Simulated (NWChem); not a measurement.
```json
[
 {"": "A", "SMILES": "[CH3][Cd][CH3]", "formula": "C2H6Cd", "geometry optimised at": "PBE0/def2-SVP"},
 {"": "B", "SMILES": "C[Se]C", "formula": "C2H6Se", "geometry optimised at": "PBE0/def2-SVP"},
 {"": "C", "SMILES": "C[Te]C", "formula": "C2H6Te", "geometry optimised at": "PBE0/def2-SVP"},
 {"": "D", "SMILES": "[CH3][Zn][CH3]", "formula": "C2H6Zn", "geometry optimised at": "PBE0/def2-SVP"}
]
```

Question: Rank by static isotropic polarisability, lowest first, as NWChem gives it at PBE0/def2-SVPD; def2 core potentials past Kr.

Answer: D (52.1 bohr³), B (55.6 bohr³), A (60.1 bohr³), C (69.6 bohr³)
